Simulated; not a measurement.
C$_{2}$H$_{5}$NSi (`NC#C[SiH3]`) from Hartree–Fock to CCSD(T)

```json
{"atom": "N1", "x (Å)": "-0.399", "y (Å)": "-0.037", "z (Å)": "-2.405"}
{"atom": "C2", "x (Å)": "-0.179", "y (Å)": "-0.021", "z (Å)": "-1.088"}
{"atom": "C3", "x (Å)": "0.026", "y (Å)": "-0.058", "z (Å)": "0.106"}
{"atom": "Si4", "x (Å)": "0.328", "y (Å)": "-0.108", "z (Å)": "1.885"}
{"atom": "H5", "x (Å)": "-1.333", "y (Å)": "0.198", "z (Å)": "-2.703"}
{"atom": "H6", "x (Å)": "0.321", "y (Å)": "0.370", "z (Å)": "-2.982"}
{"atom": "H7", "x (Å)": "-0.866", "y (Å)": "0.400", "z (Å)": "2.609"}
{"atom": "H8", "x (Å)": "1.496", "y (Å)": "0.746", "z (Å)": "2.223"}
{"atom": "H9", "x (Å)": "0.608", "y (Å)": "-1.491", "z (Å)": "2.354"}
```

Charge 0, multiplicity 1. All single points use the PBE0-D4/def2-TZVP geometry. It is one conformer, not always the lowest. Frozen core, restricted reference, the Gaussian-basis code of the program. CBS rows extrapolate triple and quadruple zeta; past MP2 they add the triple-zeta difference.

| basis | HF (Eh) | MP2 corr. |
| --- | --- | --- |
| def2-SVP | -421.77892 | -0.51554 |
| def2-TZVPP | -422.03520 | -0.63536 |
| def2-QZVPP | -422.05000 | -0.67912 |

**Question.** Estimate the CCSD correlation energy and the (T) correction in each basis where they were run (hartree).

**Answer.** 
```tsv
basis	CCSD corr.	(T)
def2-SVP	-0.55486	-0.01971
def2-TZVPP	-0.66720	-0.03036
CBS(def2)	-0.74337	as TZ
```

Wall times of runs on this molecule (9 atoms): PBE0-D4/def2-SVP single point, 1.1 s; CCSD(T)/def2-SVP single point, 2.8 s; PBE0-D4/def2-QZVPP single point, 7.5 s; PBE0-D4/def2-TZVP relaxation, 18 s; CCSD(T)/def2-TZVPP single point, 71 s; PBE0-D4/def2-TZVP vibrational analysis, 2 min. They ran on 2 threads of Arm Neoverse V1. The hosts were shared, so the times are rough. The program was a development build.
